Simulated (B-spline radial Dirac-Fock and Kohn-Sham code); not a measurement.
**Magnetic form factor of the 4f shell of Ac³⁸⁺**

System: actinium as Ac³⁸⁺, configuration [Kr] 4d10 4f5.

The run's input, task.json:

```json
{"items": [{
  "Z": 89,
  "q": 38,
  "cfg": [[1, 0, 2], [2, 0, 2], [2, 1, 6], [3, 0, 2], [3, 1, 6], [3, 2, 10], [4, 0, 2], [4, 1, 6], [4, 2, 10], [4, 3, 5]],
  "A": 227,
  "rrms": 5.6697,
  "do": ["scatter"],
  "s": [0.0, 0.03, 0.04, 0.05, 0.07, 0.09, 0.11, 0.14, 0.17, 0.22, 0.28, 0.35, 0.44, 0.56, 0.71, 0.89, 1.13, 1.43, 1.81, 2.29, 2.9, 3.66, 4.63],
  "pz": [0, 0.1, 0.14, 0.21, 0.3, 0.44, 0.64, 0.92, 1.3, 1.9, 2.8, 4.1, 5.9, 8.5, 12.0, 18.0, 26.0, 37.0, 54.0, 79.0, 110.0],
  "hv_scatter": [2000, 8047.8, 10000, 17479.3, 20000, 30000, 50000, 1000000]
}]}
```

Launch: `python xray_run.py task.json out`

The computed values come from a radial B-spline solver: Dirac-Fock orbitals of the configuration average with a finite nucleus. ⟨j_K⟩ is the integral of the 4f radial density with the spherical Bessel function j_K(4πsr), s = sin θ/λ.

Hund's rules give S = 5/2, L = 5, J = 5/2 for 4f5, so g = 0.286, and the dipole approximation is F = ⟨j0⟩ + C₂⟨j2⟩ with C₂ = (2 − g)/g = 6.000.

| s (Å⁻¹) | ⟨j0⟩ | ⟨j2⟩ | ⟨j4⟩ | ⟨j6⟩ | F (dipole) |
| --- | --- | --- | --- | --- | --- |
| 0 | 1.0000 | 0.0000 | 0.0000 | 0.0000 | 1.0000 |
| 0.03 | 0.9992 | 0.0003 | 0.0000 | 0.0000 | 1.0011 |
| 0.04 | 0.9986 | 0.0006 | 0.0000 | 0.0000 | 1.0020 |
| 0.05 | 0.9978 | 0.0009 | 0.0000 | 0.0000 | 1.0031 |
| 0.07 | 0.9956 | 0.0018 | 0.0000 | 0.0000 | 1.0061 |
| 0.09 | 0.9928 | 0.0029 | 0.0000 | 0.0000 | 1.0101 |
| 0.11 | 0.9892 | 0.0043 | 0.0000 | 0.0000 | 1.0151 |
| 0.14 | 0.9826 | 0.0070 | 0.0000 | 0.0000 | 1.0243 |
| 0.17 | 0.9744 | 0.0102 | 0.0000 | 0.0000 | 1.0355 |
| 0.22 | 0.9575 | 0.0169 | 0.0001 | 0.0000 | 1.0586 |
| 0.28 | 0.9320 | 0.0268 | 0.0003 | 0.0000 | 1.0929 |
| 0.35 | 0.8957 | 0.0408 | 0.0007 | 0.0000 | 1.1404 |
| 0.44 | 0.8400 | 0.0617 | 0.0017 | 0.0000 | 1.2104 |
| 0.56 | 0.7533 | 0.0930 | 0.0041 | 0.0001 | 1.3114 |
| 0.71 | 0.6328 | 0.1335 | 0.0094 | 0.0004 | 1.4336 |
| 0.89 | 0.4838 | 0.1772 | 0.0199 | 0.0014 | 1.5472 |
| 1.13 | 0.3016 | 0.2172 | 0.0401 | 0.0045 | 1.6047 |
| 1.43 | 0.1289 | 0.2298 | 0.0701 | 0.0126 | 1.5078 |

Radial moments of the shell: ⟨r²⟩ = 0.1218, ⟨r⁴⟩ = 0.02381, ⟨r⁶⟩ = 0.006855 in powers of bohr.
